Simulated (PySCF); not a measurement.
C2H4BNO2 (SMILES CB(O)N=C=O), singlet, at a GFN2-xTB geometry.

Here is a job for PySCF.
```python
from pyscf import gto, scf, dft, solvent

mol = gto.M(
    atom='''
B     0.351074    0.236705   -0.827994
C     1.841297    0.017045   -1.331892
H     2.103335   -1.038174   -1.310209
H     2.547536    0.520897   -0.676163
H     2.008736    0.380645   -2.343259
N     0.023107   -0.203657    0.484589
C    -0.676341   -0.387505    1.426677
O    -1.255138   -0.618570    2.400342
O    -0.637764    0.805760   -1.534497
H    -0.423249    1.103941   -2.417986
''',
    basis='6-31g',
    charge=0,
    spin=0,
    verbose=4,
)

mf = dft.RKS(mol)
mf.xc = 'pbe0'
mf = mf.PCM()
mf.with_solvent.method = 'IEF-PCM'
mf.with_solvent.eps = 8.93
mf.kernel()
```

Task: What does this run give for the total energy, dipole moment, HOMO-LUMO gap, nuclear repulsion energy, number of basis functions, HOMO energy?

Result: 
| Quantity | Value |
|---|---|
| total energy | -308.3250 Eh |
| dipole moment | 4.70 D |
| HOMO-LUMO gap | 8.34 eV |
| nuclear repulsion energy | 197.0351 Eh |
| number of basis functions | 62 |
| HOMO energy | -8.38 eV |
